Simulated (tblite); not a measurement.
Parent: `[CH:1]#[C:2][CH2:3][Si@@H:4]1[CH2:5][C@H:6]1[F:7]` with C2–C3–Si4–C5 27°, C5H7FSi.

Structures optimised with GFN2-xTB, isolated species. One conformer each, not checked by frequencies here.

```tsv
coordinate of the parent	value
C1≡C2	1.197 Å
C2–C3	1.444 Å
C3–Si4	1.905 Å
Si4–C5	1.886 Å
C5–C6	1.535 Å
C6–F7	1.376 Å
Si4–C6	1.896 Å
C1–C2–C3	179.5°
C2–C3–Si4	111.7°
C3–Si4–C5	118.8°
C3–Si4–C6	117.9°
C5–Si4–C6	47.9°
Si4–C5–C6	66.4°
C5–C6–F7	114.7°
Si4–C6–C5	65.7°
Si4–C6–F7	120.0°
```

How does the shared frame change in `[CH:1]#[C:2][C:3]#[C:4][CH2:5][Si@@H:6]1[CH2:7][C@H:8]1[F:9]` with C4–C5–Si6–C7 26°, C7H7FSi? Atoms pair as C1 = C3, C2 = C4, C3 = C5, Si4 = Si6, C5 = C7, C6 = C8, F7 = F9 (parent first).

| parent | relative | value in the relative | change |
| --- | --- | --- | --- |
| C1≡C2 | C3≡C4 | 1.207 Å | +0.010 |
| C2–C3 | C4–C5 | 1.438 Å | -0.006 |
| C3–Si4 | C5–Si6 | 1.909 Å | +0.004 |
| Si4–C5 | Si6–C7 | 1.885 Å | -0.001 |
| C5–C6 | C7–C8 | 1.535 Å | 0.000 |
| C6–F7 | C8–F9 | 1.375 Å | -0.001 |
| Si4–C6 | Si6–C8 | 1.896 Å | 0.000 |
| C1–C2–C3 | C3–C4–C5 | 178.4° | -1.1 |
| C2–C3–Si4 | C4–C5–Si6 | 111.1° | -0.6 |
| C3–Si4–C5 | C5–Si6–C7 | 118.2° | -0.6 |
| C3–Si4–C6 | C5–Si6–C8 | 117.3° | -0.6 |
| C5–Si4–C6 | C7–Si6–C8 | 47.9° | 0.0 |
| Si4–C5–C6 | Si6–C7–C8 | 66.4° | 0.0 |
| C5–C6–F7 | C7–C8–F9 | 114.7° | 0.0 |
| Si4–C6–C5 | Si6–C8–C7 | 65.7° | 0.0 |
| Si4–C6–F7 | Si6–C8–F9 | 119.8° | -0.2 |

Of the parent's bonds, C1–C2 changes most (+0.010 Å). Bonds of the relative outside the shared frame: C1≡C2 1.204, C2–C3 1.359 Å. Point group C1 → C1.

How does the shared frame change in `[O:1]=[C:2]([OH:3])[C:4]#[C:5][CH2:6][Si@@H:7]1[CH2:8][C@@H:9]1[F:10]` with O1–C2–O3–H 0°, C5–C6–Si7–C8 -99°, C6H7FO2Si? Atoms pair as C1 = C4, C2 = C5, C3 = C6, Si4 = Si7, C5 = C8, C6 = C9, F7 = F10 (parent first).

```csv
parent,relative,value in the relative,change
C1≡C2,C4≡C5,1.205 Å,+0.008
C2–C3,C5–C6,1.432 Å,-0.012
C3–Si4,C6–Si7,1.909 Å,+0.004
Si4–C5,Si7–C8,1.887 Å,+0.001
C5–C6,C8–C9,1.534 Å,-0.001
C6–F7,C9–F10,1.375 Å,-0.001
Si4–C6,Si7–C9,1.900 Å,+0.004
C1–C2–C3,C4–C5–C6,178.4°,-1.1
C2–C3–Si4,C5–C6–Si7,110.8°,-0.9
C3–Si4–C5,C6–Si7–C8,117.0°,-1.8
C3–Si4–C6,C6–Si7–C9,114.4°,-3.5
C5–Si4–C6,C8–Si7–C9,47.8°,-0.1
Si4–C5–C6,Si7–C8–C9,66.5°,+0.1
C5–C6–F7,C8–C9–F10,114.8°,+0.1
Si4–C6–C5,Si7–C9–C8,65.6°,-0.1
Si4–C6–F7,Si7–C9–F10,119.9°,-0.1
```

Of the parent's bonds, C2–C3 changes most (-0.012 Å). Bonds of the relative outside the shared frame: O1=C2 1.205, C2–O3 1.343, C2–C4 1.431 Å. Point group C1 → C1.

How does the shared frame change in `[F:1][C@@H:2]1[CH2:3][Si@@H:4]1[CH2:5][C:6]#[C:7][CH:8]1[CH2:9][CH2:10]1` with C3–Si4–C5–C6 96°, C8H11FSi? Atoms pair as C1 = C7, C2 = C6, C3 = C5, Si4 = Si4, C5 = C3, C6 = C2, F7 = F1 (parent first).

```tsv
parent	relative	value in the relative	change
C1≡C2	C7≡C6	1.200 Å	+0.003
C2–C3	C6–C5	1.446 Å	+0.002
C3–Si4	C5–Si4	1.900 Å	-0.005
Si4–C5	Si4–C3	1.887 Å	+0.001
C5–C6	C3–C2	1.533 Å	-0.002
C6–F7	C2–F1	1.377 Å	+0.001
Si4–C6	Si4–C2	1.899 Å	+0.003
C1–C2–C3	C7–C6–C5	178.4°	-1.1
C2–C3–Si4	C6–C5–Si4	111.3°	-0.4
C3–Si4–C5	C5–Si4–C3	118.7°	-0.1
C3–Si4–C6	C5–Si4–C2	117.5°	-0.4
C5–Si4–C6	C3–Si4–C2	47.8°	-0.1
Si4–C5–C6	Si4–C3–C2	66.5°	+0.1
C5–C6–F7	C3–C2–F1	114.9°	+0.2
Si4–C6–C5	Si4–C2–C3	65.7°	0.0
Si4–C6–F7	Si4–C2–F1	120.5°	+0.5
```

Of the parent's bonds, C3–Si4 changes most (-0.005 Å). Bonds of the relative outside the shared frame: C7–C8 1.430, C8–C9 1.506, C9–C10 1.495, C8–C10 1.506 Å. Point group C1 → C1.

How does the shared frame change in `[CH3:1][CH2:2][CH2:3][C:4]#[C:5][CH2:6][Si@@H:7]1[CH2:8][C@@H:9]1[F:10]` with C1–C2–C3–C4 63°, C5–C6–Si7–C8 -178°, C8H13FSi? Atoms pair as C1 = C4, C2 = C5, C3 = C6, Si4 = Si7, C5 = C8, C6 = C9, F7 = F10 (parent first).

```json
{"parent": "C1≡C2", "relative": "C4≡C5", "value in the relative": "1.199 Å", "change": "+0.002"}
{"parent": "C2–C3", "relative": "C5–C6", "value in the relative": "1.446 Å", "change": "+0.002"}
{"parent": "C3–Si4", "relative": "C6–Si7", "value in the relative": "1.903 Å", "change": "-0.002"}
{"parent": "Si4–C5", "relative": "Si7–C8", "value in the relative": "1.887 Å", "change": "+0.001"}
{"parent": "C5–C6", "relative": "C8–C9", "value in the relative": "1.532 Å", "change": "-0.003"}
{"parent": "C6–F7", "relative": "C9–F10", "value in the relative": "1.377 Å", "change": "+0.001"}
{"parent": "Si4–C6", "relative": "Si7–C9", "value in the relative": "1.899 Å", "change": "+0.003"}
{"parent": "C1–C2–C3", "relative": "C4–C5–C6", "value in the relative": "178.9°", "change": "-0.6"}
{"parent": "C2–C3–Si4", "relative": "C5–C6–Si7", "value in the relative": "111.2°", "change": "-0.5"}
{"parent": "C3–Si4–C5", "relative": "C6–Si7–C8", "value in the relative": "117.1°", "change": "-1.7"}
{"parent": "C3–Si4–C6", "relative": "C6–Si7–C9", "value in the relative": "117.7°", "change": "-0.2"}
{"parent": "C5–Si4–C6", "relative": "C8–Si7–C9", "value in the relative": "47.7°", "change": "-0.2"}
{"parent": "Si4–C5–C6", "relative": "Si7–C8–C9", "value in the relative": "66.5°", "change": "+0.1"}
{"parent": "C5–C6–F7", "relative": "C8–C9–F10", "value in the relative": "114.7°", "change": "0.0"}
{"parent": "Si4–C6–C5", "relative": "Si7–C9–C8", "value in the relative": "65.7°", "change": "0.0"}
{"parent": "Si4–C6–F7", "relative": "Si7–C9–F10", "value in the relative": "119.9°", "change": "-0.1"}
```

No shared bond changes by more than 0.004 Å. Bonds of the relative outside the shared frame: C1–C2 1.524, C2–C3 1.534, C3–C4 1.451 Å. Point group C1 → C1.

All values are computed, not measured.

Run times: 5 timed runs behind this (GFN2-xTB geometry optimisation; inputs of 14 to 23 atoms) took 0.45 to 3 s of wall time each (median 1.6 s), on one thread of Arm Neoverse N1 or Arm Neoverse V1. The hosts were shared with other jobs, which can slow a run.
